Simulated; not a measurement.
Telling isomers of CH7ClSiSn apart by their spectra

These gas-phase data were calculated for one isomer of CH7ClSiSn at PBE0-D3(BJ)/def2-SVP (harmonic, unscaled wavenumbers; equilibrium rotational constants with average atomic masses):

- rotational constants: 2.528, 1.686, 1.183 GHz
- all wavenumbers above 1500 cm⁻¹: 3202, 3193, 3074, 2249, 2239, 2220, 1920

Candidates:

(1) `[CH3][Sn@H]([SiH3])[Cl]`, a singlet
(2) `C[Si@H](Cl)[SnH3]`, a singlet
(3) `C[SiH2][SnH2][Cl]`, a singlet

Task: Which structure fits?

Result: Candidate (1). 3 modes lie between 2000 and 2380 cm⁻¹, one for each Si–H bond, while (2) has 1, (3) has 2.

The same quantities for all candidates:

```tsv
	rotational constants (GHz)	wavenumbers above 1500 cm⁻¹	E above the lowest, PBE0-D3(BJ)/def2-SVP (kcal/mol)
(1)	2.528, 1.686, 1.183	3202, 3193, 3074, 2249, 2239, 2220, 1920	3.9
(2)	3.533, 1.002, 0.8306	3175, 3166, 3058, 2226, 1938, 1930, 1918	0.5
(3)	2.631, 1.506, 1.026	3175, 3173, 3063, 2229, 2217, 1934, 1924	0.0
```

Harmonic stretches to hydrogen usually lie a few per cent above observed fundamentals. Each candidate is one conformer. Atoms past krypton carry core potentials. Programs: an electronic-structure code.

Timing: 6 timed runs behind this (inputs of 11 atoms) needed 16 s to 2.1 min of wall time each (median 75 s), on 2 threads of Intel Xeon 6975P-C (Granite Rapids). Launch command: `dft run input.yaml --threads 2 --pin off --max-ram 4350MiB --events-out events.jsonl --progress --plain --runs-dir runs`. The hosts were shared, and the program was a development build.
